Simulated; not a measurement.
Er4+, 64 electrons, occupied as [Xe] 4f10.

Calculated with a radial shooting solver on a logarithmic mesh with Libxc functionals: Dirac Kohn-Sham, BLYP, spin-unpolarised, spherical densities, finite nucleus; open shells are shared between the two j in proportion to 2j + 1; Fermi nuclear charge, rms radius 5.2516 fm.

Energy parts (hartree):
part                       energy
total                 -13095.9459
kinetic                14452.9383
electron-nucleus      -32273.7892
Hartree                 5003.1253
exchange-correlation    -278.2203

Orbitals (lengths in bohr, moments of r in powers of bohr; r(90%) holds 90 % of the orbital's charge):
orbital,occ.,eigenvalue (hartree),<1/r>,r(90%)
1s1/2,2,-2107.733,77.54,0.0369
2s1/2,2,-355.5982,18.65,0.134
2p1/2,2,-338.8474,18.63,0.118
2p3/2,4,-305.1466,16.15,0.128
3s1/2,2,-81.28997,6.824,0.331
3p1/2,2,-73.92878,6.741,0.323
3p3/2,4,-66.85297,6.109,0.342
3d3/2,4,-54.24003,5.994,0.314
3d5/2,6,-52.69396,5.840,0.319
4s1/2,2,-17.66346,2.862,0.729
4p1/2,2,-14.71751,2.755,0.751
4p3/2,4,-13.11242,2.537,0.795
4d3/2,4,-8.25454,2.321,0.861
4d5/2,6,-7.96079,2.267,0.877
4f5/2,4.28571,-2.08029,1.773,1.21
4f7/2,5.71429,-2.03504,1.751,1.23
5s1/2,2,-3.63695,1.113,1.73
5p1/2,2,-2.78676,0.9985,1.92
5p3/2,4,-2.55030,0.9261,2.05

The highest occupied level is 4f7/2 at -55.376 eV. Summed over all electrons, <r^2> = 30.39 bohr^2, which gives a Langevin (diamagnetic) susceptibility term of -24.1 x 10^-6 cm^3/mol. The electron density at the nucleus is 8.732e+05 e/bohr^3. The density falls to 0.001 e/bohr^3 at r = 2.99 bohr.

The run behind this took 0.14 s (wall time) on one thread of Arm Neoverse V2. The host was shared with other jobs.
